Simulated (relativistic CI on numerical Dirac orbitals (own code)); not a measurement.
Fm5+: q coefficients and field-shift factors

Computed by Dirac-Coulomb-Breit CI, orbitals from a KLI potential per configuration, valence Slater integrals scaled by 0.85, P86 correlation energy added to each configuration, derivatives by finite differences, QED left out (own radial code, finite nucleus).

Configuration list (outside the closed core [Xe] 4f14 5d10): 5f⁹6s²6p⁶, 5f¹¹6p⁶, 5f¹¹6s6p⁵. The list is cut by size and lacks configurations that can hold low levels.

With x = (α/α₀)² − 1 an excitation energy changes as ω = ω₀ + qx; K = 2q/ω₀ is the relative enhancement. Terms are leading LS components, so labels can repeat. The field-shift factor is F = δν/δ⟨r²⟩ for the transition from the lowest level.

Lowest level 5f⁹6s²6p⁶ ⁶H°15/2.

| Level | ω₀ (cm⁻¹) | q (cm⁻¹) | F (GHz/fm²) |
| --- | --- | --- | --- |
| 5f⁹6s²6p⁶ ⁴F°9/2 | 8573.3 | -1973 | 0.97 |
| 5f⁹6s²6p⁶ ⁶F°11/2 | 9162.8 | 1045 | 1.95 |
| 5f⁹6s²6p⁶ ⁶H°13/2 | 11156.4 | 11490 | 5.42 |
| 5f⁹6s²6p⁶ ⁴D°3/2 | 15473.9 | -2810 | 1.94 |
| 5f⁹6s²6p⁶ ⁶F°11/2 | 16027.3 | 12300 | 6.48 |
| 5f⁹6s²6p⁶ ⁶H°9/2 | 17695.7 | 12170 | 6.83 |
| 5f⁹6s²6p⁶ ⁶F°7/2 | 18296.4 | 9890 | 6.23 |
| 5f⁹6s²6p⁶ ²K°15/2 | 19169.9 | 4485 | 4.8 |
| 5f⁹6s²6p⁶ ⁶H°7/2 | 19357.2 | 8925 | 6.21 |
| 5f⁹6s²6p⁶ ⁶H°5/2 | 20318.4 | 6185 | 5.53 |
| 5f⁹6s²6p⁶ ⁶F°5/2 | 22373.5 | 12630 | 7.79 |
| 5f⁹6s²6p⁶ ⁶F°1/2 | 22628.0 | 10580 | 7.2 |
| 5f⁹6s²6p⁶ ⁴K°17/2 | 25139.7 | 6656 | 6.45 |

At this charge configurations can still be misplaced by up to about 7 % of their energy. Levels and lines within the n = 5 or 6 shells can be off by up to 10 % or somewhat more, and those that change n by about 2 %, since core polarisation is missing.

**Question.** Which transition from the lowest level has the largest |K|?

**Answer.** 5f⁹6s²6p⁶ ⁶H°13/2 at 11156.4 cm⁻¹, K = 2.06.
